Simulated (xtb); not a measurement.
MoO$_{4}$ (SMILES [O]=[Mo-2](=[O])(=[O])=[O]), charge -2, singlet, at a GFN2-xTB geometry (such geometries of metal compounds can be far from the true shape).

The xtb input:
```
$ xtb mol.xyz --gfn 1 --chrg -2 --json

# file mol.xyz
5

Mo     0.00000000    -0.00000000     0.00000000
O      1.39196717    -0.30250817    -0.96057373
O      0.47788879     0.29669542     1.62338530
O     -0.83104508     1.37333660    -0.61245111
O     -1.03881088    -1.36752385    -0.05036046
```

What does this run give for the HOMO-LUMO gap, total energy, partial charges in atom order?


| Quantity | Value |
|---|---|
| HOMO-LUMO gap | 6.39 eV |
| total energy | -21.3473 Eh |
| partial charges in atom order | Mo1 1.53, O2 -0.88, O3 -0.88, O4 -0.88, O5 -0.88 |
